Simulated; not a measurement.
The gradient vanishes at this geometry of BeH2 (point group D∞h).

```xyz
3

Be    -0.0001     0.0002     0.0002
H      0.5417    -0.7371     0.9772
H     -0.5415     0.7369    -0.9774
```
Charge 0, spin multiplicity 1.

### Question
A frequency calculation with CCSD(T)/cc-pVDZ, restricted, no frozen orbitals follows. What does it show?

### Answer
Minimum. Harmonic wavenumbers (cm⁻¹): 723, 723, 2032, 2250. No other multiplicity that converged ends lower.
